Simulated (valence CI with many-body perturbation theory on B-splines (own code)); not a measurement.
Values are calculated unless marked as measured or tabulated.
# Energy levels of Fl³²⁺

Method: valence CI with perturbative core correlation (CI+MBPT): four valence electrons over a frozen Dirac-Fock core [Xe] 4f14 5d10, radial functions for each j: 7 s, 7 p, 7 d, 7 f, 4 g, 2 h, with the one-electron correlation potential Σ1 (screened to all orders), the two-electron term Σ2, the three-electron term Σ3, Breit, model QED; selected single and double excitations, second order for the rest, scaled by the run's own slope (own B-spline code, finite nucleus).

The last digits are not significant, and no measured levels were compared; by estimate large intervals hold to a few tenths of a per cent, small ones and those within an open d or f shell to about a per cent. The start configuration was taken from a lighter ion of the sequence.

Levels 91 to 135 of 193, with energies above the lowest level, (5f5/2^4) J=4. "Leading %" is the weight of the configuration and term that name the level; weights of strongly mixed levels are sums over their largest components and can fall short. In the jj column 3d3/2^4 stands for four electrons in 3d with j = 3/2.

```tsv
No.	Configuration	Term	J	E (cm⁻¹)	Leading %	Leading jj	g
91	5f3.6s	3D°	1	242220	64	5f5/2^2 5f7/2 6s (94 %)	0.772
92	5f4	3F	2	242280	41	5f5/2 5f7/2^3 (53 %)	1.105
93	5f3.6s	1D°	2	242370	35	5f5/2^2 5f7/2 6s (89 %)	0.990
94	5f3.6s	1H°	5	244910	28	5f5/2^2 5f7/2 6s (88 %)	1.086
95	5f4	3H	6	247110	54	5f5/2 5f7/2^3 (70 %)	1.141
96	5f4	3I	5	248040	25	5f5/2 5f7/2^3 (92 %)	1.097
97	5f4	3H	4	248160	29	5f5/2 5f7/2^3 (72 %)	1.007
98	5f4	3D	1	248560	56	5f5/2 5f7/2^3 (96 %)	0.735
99	5f4	3L	9	248810	73	5f5/2 5f7/2^3 (100 %)	1.081
100	5f4	3F	3	249530	41	5f5/2 5f7/2^3 (96 %)	1.186
101	5f3.6s	3H°	4	249960	44	5f5/2^2 5f7/2 6s (92 %)	0.953
102	5f4	3F	2	254830	41	5f5/2 5f7/2^3 (52 %)	1.098
103	5f4	3F	4	260130	23	5f5/2^2 5f7/2^2 (42 %)	1.131
104	5f4	3H	6	261540	68	5f5/2^2 5f7/2^2 (54 %)	1.124
105	5f4	3I	7	261640	50	5f5/2 5f7/2^3 (97 %)	1.062
106	5f4	3M	10	265270	52	5f5/2 5f7/2^3 (96 %)	1.049
107	5f3.6s	5I°	7	265690	54	5f5/2 5f7/2^2 6s (88 %)	1.109
108	5f4	1G	4	266870	48	5f5/2 5f7/2^3 (82 %)	1.065
109	5f4	3H	5	269540	36	5f5/2 5f7/2^3 (86 %)	1.114
110	5f4	3G	3	269780	45	5f5/2 5f7/2^3 (90 %)	0.931
111	5f4	3H	6	272490	29	5f5/2 5f7/2^3 (91 %)	1.057
112	5f3.6s	3I°	6	273600	38	5f5/2 5f7/2^2 6s (94 %)	1.024
113	5f4	1D	2	273640	55	5f5/2 5f7/2^3 (87 %)	0.967
114	5f4	3G	5	274170	52	5f5/2 5f7/2^3 (88 %)	1.098
115	5f2.6s2	3H	4	274460	43	5f5/2^2 6s^2 (50 %)	0.943
116	5f3.6s	5D°	4	276820	48	5f5/2^2 5f7/2 6s (56 %)	1.340
117	5f4	1I	6	277170	44	5f5/2 5f7/2^3 (75 %)	1.072
118	5f4	3F	3	279620	39	5f5/2 5f7/2^3 (92 %)	1.141
119	5f3.6s	3H°	5	279800	43	5f5/2 5f7/2^2 6s (96 %)	1.157
120	5f4	1G	4	280490	37	5f5/2 5f7/2^3 (70 %)	1.053
121	5f3.6s	5I°	8	283060	51	5f5/2 5f7/2^2 6s (81 %)	1.132
122	5f2.6s2	3F	2	283120	45	5f5/2^2 6s^2 (62 %)	0.946
123	5f3.6s	5F°	4	283580	23	5f5/2 5f7/2^2 6s (84 %)	1.151
124	5f4	3K	8	285880	49	5f5/2 5f7/2^3 (97 %)	1.058
125	5f3.6s	3H°	6	287400	45	5f5/2 5f7/2^2 6s (96 %)	1.136
126	5f3.6s	3D°	2	287990	33	5f5/2 5f7/2^2 6s (94 %)	1.435
127	5f3.6s	3G°	3	289390	29	5f5/2 5f7/2^2 6s (93 %)	1.082
128	5f4	3I	7	291730	58	5f5/2 5f7/2^3 (98 %)	1.086
129	5f3.6s	3G°	4	293360	35	5f5/2 5f7/2^2 6s (93 %)	1.041
130	5f3.6s	5G°	5	294110	32	5f5/2 5f7/2^2 6s (94 %)	1.088
131	5f3.6s	3D°	3	294320	33	5f5/2^2 5f7/2 6s (72 %)	1.129
132	5f3.6s	3I°	7	296570	45	5f5/2 5f7/2^2 6s (96 %)	1.022
133	5f3.6s	3S°	1	297420	35	5f5/2 5f7/2^2 6s (98 %)	1.142
134	5f4	3P	2	298420	38	5f5/2 5f7/2^3 (59 %)	1.163
135	5f3.6s	1H°	5	301090	38	5f5/2 5f7/2^2 6s (88 %)	1.112
```

Where two levels of one J and parity lie close, their mixing, g and order are uncertain.

Time and hardware: the run behind this took 2.9 min (wall time) on one thread of Intel Xeon at 2.3 GHz. The host was shared, so the time is rough.
